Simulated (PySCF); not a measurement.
## Hs(83+) (hassium, charge +83) across methods

[Ar] 3d7, high-spin 4F determinant. Calculation: PySCF 2.14, in an uncontracted even-tempered set (16 s from 31 bohr⁻², ratio 2.5; 13 p from 40 bohr⁻², ratio 2.5; 7 d from 40 bohr⁻², ratio 2.5; 4 f from 150 bohr⁻², ratio 2.7; 3 g from 230 bohr⁻², ratio 2.7); the spin-free X2C one-electron Hamiltonian (Gaussian nucleus).

```json
{"method": "TPSS", "E (hartree)": "-34667.04", "mean ε 3p β (eV)": "-13300.4", "mean ε 3d α (eV)": "-11911.6", "mean ε 3d β (eV)": "-11888.8", "Σ⟨r²⟩ (bohr²)": "0.2359", "⟨S²⟩": "3.750"}
{"method": "revPBE", "E (hartree)": "-34670.09", "mean ε 3p β (eV)": "-13297.3", "mean ε 3d α (eV)": "-11912.0", "mean ε 3d β (eV)": "-11886.8", "Σ⟨r²⟩ (bohr²)": "0.2359", "⟨S²⟩": "3.750"}
{"method": "PBE0", "E (hartree)": "-34666.43", "mean ε 3p β (eV)": "-13327.5", "mean ε 3d α (eV)": "-11942.0", "mean ε 3d β (eV)": "-11914.4", "Σ⟨r²⟩ (bohr²)": "0.2359", "⟨S²⟩": "3.750"}
{"method": "r2SCAN", "E (hartree)": "-34666.49", "mean ε 3p β (eV)": "-13310.1", "mean ε 3d α (eV)": "-11923.2", "mean ε 3d β (eV)": "-11896.9", "Σ⟨r²⟩ (bohr²)": "0.2358", "⟨S²⟩": "3.750"}
{"method": "LDA", "E (hartree)": "-34642.65", "mean ε 3p β (eV)": "-13293.6", "mean ε 3d α (eV)": "-11910.0", "mean ε 3d β (eV)": "-11881.6", "Σ⟨r²⟩ (bohr²)": "0.2360", "⟨S²⟩": "3.750"}
{"method": "UHF", "E (hartree)": "-34659.45103", "mean ε 3p β (eV)": "-13416.2", "mean ε 3d α (eV)": "-12030.3", "mean ε 3d β (eV)": "-11995.8", "Σ⟨r²⟩ (bohr²)": "0.2358", "⟨S²⟩": "3.750"}
{"method": "PBE", "E (hartree)": "-34668.32", "mean ε 3p β (eV)": "-13297.1", "mean ε 3d α (eV)": "-11911.8", "mean ε 3d β (eV)": "-11886.6", "Σ⟨r²⟩ (bohr²)": "0.2359", "⟨S²⟩": "3.750"}
```

Spin-orbit coupling is strong in this species (close to jj coupling), so the high-spin LS determinant is a model state, not a physical level.
